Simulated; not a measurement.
C5ClMnO5 (`[O+]#[C][Mn-5]([Cl])([C]#[O+])([C]#[O+])([C]#[O+])[C]#[O+]`). Charge 0, multiplicity 1. Correlated methods include outer-core shells of Mn, which these sets cover unevenly. Scalar relativity is left out up to krypton.

Cartesian coordinates in Å:
```
O -2.577 1.111 -0.660
C -1.560 0.672 -0.399
Mn 0.054 -0.023 0.014
Cl 2.158 -0.930 0.553
C 0.066 0.657 1.749
O 0.107 1.053 2.806
C 1.008 1.469 -0.565
O 1.619 2.355 -0.907
C -0.640 -1.628 0.660
O -1.025 -2.612 1.059
C 0.303 -0.816 -1.654
O 0.487 -1.309 -2.654
```

Problem. Give the diagnostics of a CCSD(T)/def2-TZVPP run (frozen core, the Gaussian-basis code of the program). (An estimate is asked.)

Solution. The program gave: T1 = 0.0368, largest single amplitude 0.102, largest double 0.066, (T) share of the correlation energy 5.7 %, 14 CCSD cycles. The RHF solution is stable towards an unrestricted one. T1 lies over the customary mark of 0.02 for closed shells; compounds of d metals often pass it without a breakdown.
